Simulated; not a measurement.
Reactions of C₂H₇BO, SMILES `CCBO`.

Computed with an electronic-structure code on PBE0-D4/def2-TZVP structures; ΔE is electronic, products minus reactants. CCSD(T)/CBS is the MP2 limit (def2-TZVPP, def2-QZVPP) plus CCSD(T) − MP2 in def2-TZVPP, frozen cores. This one scheme is used for every species. DFT in def2-TZVPP. Elements past krypton have def2 core potentials. For Br, Ge, Mg, Sn outer-core shells are correlated without core-valence functions, which leaves a few kJ/mol of doubt a bond. Scalar relativity is left out up to krypton. One conformer a species, not always the lowest.

```csv
reaction,r2SCAN-D4 (kJ/mol)
`CCBO` + `N[SiH3]` → `CCBN[SiH3]` + H₂O,9
`CCBO` + `B[CH2][SnH2][Cl]` → `BCBCC` + `[OH][SnH2][Cl]`,110
`CCBO` + `C[O][Mg][Br]` → `CCB(O)Br` + `C[O][MgH]`,119
`CCBO` + `BO[Si](C)(F)S` → `CCB(O)S` + `BO[SiH](C)F`,-14
`CCBO` + `N[CH2][SnH3]` → `NCBO` + `C[CH2][SnH3]`,-24
`CCBO` + `O[C](F)(F)[GeH3]` → `O[BH][GeH3]` + `CCC(O)(F)F`,-30
`CCBO` + BH₃ → `BBO` + `CC`,12
`CCBO` + HBr → `OBCBr` + CH₄,-9
`CCBO` + `CCCCC(C)CC` → `CCB(O)CC` + `CCCCCC`,-36
`CCBO` + `C=[C]([AlH2])[SiH2]O` → `C=[C]([AlH2])BO` + `CC[SiH2]O`,-1
```

(1) Give the CCSD(T)/CBS values in the same order. (Estimate.)

Largest T1 diagnostic: 0.013, for `O[BH][GeH3]`.

## Answers

(1) Computed: 2, 115, 121, -12, -23, -33, 18, -6, -30, 1 kJ/mol.

Wall times of runs on species here: CCSD(T)/def2-TZVPP single point (31 runs), 0.3 s to 13 min each. They ran on 2 to 8 threads of various AMD EPYC, Arm Neoverse and Intel Xeon processors (where recorded), plus one NVIDIA H100 GPU for 4 of the runs. Some shared hosts and GPUs; development build.
